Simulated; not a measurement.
The numbers below are computed, except where a source is named.
Species: the radium ion Ra10+. Configuration: [Xe] 4f14 5d10 (the NIST ground configuration).

Level of theory: Dirac Kohn-Sham, PBE, spin-unpolarised, spherical densities, point nucleus (a radial shooting solver on a logarithmic mesh with Libxc functionals).

Energy parts (hartree):
| part | energy |
|---|---|
| total | -25025.9949 |
| kinetic | 30023.3860 |
| electron-nucleus | -63661.6347 |
| Hartree | 9049.6257 |
| exchange-correlation | -437.3720 |

Orbitals (lengths in bohr, moments of r in powers of bohr; r(max) is where P^2 peaks; r(90%) holds 90 % of the orbital's charge):
| orbital | occ. | eigenvalue (hartree) | <r^2> | r(90%) | r(max) | <1/r> | small-component weight |
|---|---|---|---|---|---|---|---|
| 1s1/2 | 2 | -3827.838 | 0.0002958 | 0.0268 | 0.008768 | 113.8 | 1.15e-01 |
| 2s1/2 | 2 | -706.7689 | 0.004392 | 0.0953 | 0.05186 | 28.49 | 2.69e-02 |
| 2p1/2 | 2 | -680.5480 | 0.003055 | 0.0829 | 0.03743 | 28.40 | 2.70e-02 |
| 2p3/2 | 4 | -567.4727 | 0.004227 | 0.0957 | 0.04586 | 21.65 | 2.32e-02 |
| 3s1/2 | 2 | -178.9932 | 0.02841 | 0.232 | 0.1461 | 10.40 | 9.16e-03 |
| 3p1/2 | 2 | -167.1277 | 0.02565 | 0.224 | 0.1356 | 10.30 | 9.11e-03 |
| 3p3/2 | 4 | -141.3849 | 0.03184 | 0.248 | 0.1525 | 8.524 | 8.00e-03 |
| 3d3/2 | 4 | -122.3560 | 0.02404 | 0.223 | 0.1177 | 8.426 | 7.89e-03 |
| 3d5/2 | 6 | -117.0205 | 0.02570 | 0.229 | 0.1222 | 8.052 | 7.60e-03 |
| 4s1/2 | 2 | -47.61526 | 0.1333 | 0.492 | 0.3263 | 4.446 | 3.26e-03 |
| 4p1/2 | 2 | -42.35082 | 0.1339 | 0.497 | 0.3228 | 4.333 | 3.16e-03 |
| 4p3/2 | 4 | -35.79223 | 0.1626 | 0.547 | 0.3561 | 3.721 | 2.73e-03 |
| 4d3/2 | 4 | -27.33746 | 0.1644 | 0.560 | 0.3449 | 3.536 | 2.53e-03 |
| 4d5/2 | 6 | -26.11892 | 0.1738 | 0.576 | 0.3546 | 3.405 | 2.42e-03 |
| 4f5/2 | 6 | -15.05313 | 0.1741 | 0.600 | 0.3057 | 3.116 | 2.07e-03 |
| 4f7/2 | 8 | -14.74962 | 0.1790 | 0.608 | 0.3101 | 3.067 | 2.03e-03 |
| 5s1/2 | 2 | -13.70211 | 0.5936 | 1.03 | 0.6884 | 1.938 | 9.94e-04 |
| 5p1/2 | 2 | -11.73606 | 0.6526 | 1.09 | 0.7125 | 1.826 | 9.06e-04 |
| 5p3/2 | 4 | -10.27163 | 0.7895 | 1.19 | 0.7839 | 1.607 | 7.71e-04 |
| 5d3/2 | 4 | -7.38241 | 1.012 | 1.37 | 0.8590 | 1.395 | 6.04e-04 |
| 5d5/2 | 6 | -7.16319 | 1.066 | 1.41 | 0.8824 | 1.351 | 5.76e-04 |

The highest occupied level is 5d5/2 at -194.92 eV. For comparison, the ionisation energy in NIST's Atomic Spectra Database is 205 eV (theoretical). In exact Kohn-Sham theory the highest level is minus the ionisation energy, but local and semilocal functionals leave it too shallow, through self-interaction and a potential that decays too fast; potentials with the right tail come closer.

Time and hardware: the run behind this took 0.19 s on one thread (processor not recorded).
